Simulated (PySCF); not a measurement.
## Y(NC)3 at several levels of theory

Computed with PySCF 2.14.0 (density fitting, no spin-orbit coupling) at the geometry relaxed with PBE0:

```xyz
7
Y(NC)3 (singlet)
Y     0.0000    0.0000    0.0000
N     2.1743    0.0000    0.0000
C     3.3611    0.0000    0.0000
N    -1.0871    1.8830    0.0000
C    -1.6806    2.9108    0.0000
N    -1.0871   -1.8830    0.0000
C    -1.6806   -2.9108    0.0000
```

| level | basis | state | HOMO (eV) | gap (eV) | charge on Y1 (e) | dipole about the centre of mass (D) | largest force component (eV/Å) |
| --- | --- | --- | --- | --- | --- | --- | --- |
| PBE0 | Y def2-SVP with ECP28, N def2-SVP, C def2-SVP | singlet | -8.83 | 5.32 | 1.26 | 0.00 | 0.00 |
| TPSSh | the same | singlet | -8.05 | 4.25 | 1.25 | 0.00 | 0.56 |
| PBE0 | Y def2-TZVP with ECP28, N def2-TZVP, C def2-TZVP | singlet | -8.97 | 5.44 | 1.69 | 0.00 | 0.89 |

Charges are Mulliken's, which hang on the basis. The relaxation used the grid (50, 194), these runs (75, 302) or, all-electron (x2c bases, spin-free X2C Hamiltonian), (99, 590).

Task: What does HF with Y def2-SVP with ECP28, N def2-SVP, C def2-SVP give here?

Result: state singlet, HOMO (eV) -12.87, gap (eV) 12.22, charge on Y1 (e) 1.64, dipole about the centre of mass (D) 0.00, largest force component (eV/Å) 2.77. Time: 2.7 s on 2 threads of Arm Neoverse V1, with other jobs on the host, from an already converged density.

In the first row's basis the gap widens with exact exchange: 4.3 to 5.3 eV for TPSSh, PBE0 (a fixed share); 12.2 eV for Hartree–Fock (rising or full at long range).
